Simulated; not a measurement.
The gradient vanishes at this geometry of [GeHF4]−.

```xyz
6

Ge     0.0075    -0.0231    -0.0746
F      1.4471    -0.4656     0.9170
F      0.7770     1.5979    -0.2533
F     -1.5678     0.8360    -0.2532
F     -0.8970    -1.2273     0.9171
H      0.2332    -0.7177    -1.4307
```
Charge -1, spin multiplicity 1.

**Question.** Is this stationary point a minimum or a saddle point for B3LYP (VWN5)/def2-TZVPD, restricted as run? Give the evidence from the Hessian.

**Answer.** First-order saddle, 89i cm⁻¹. Harmonic wavenumbers (cm⁻¹): 89i, 307, 307, 313, 353, 473 (the lowest ones). The lowest imaginary mode moves mainly F2, F5, F3, F4. Stepping along it and relaxing lowers the energy by 3.18 kcal/mol: the bonds are kept, in a shape that is trigonal bipyramidal, trans F/F (that point against this one: sorted bond angles differing by up to 36°), and the point group is then C2v (minimum).
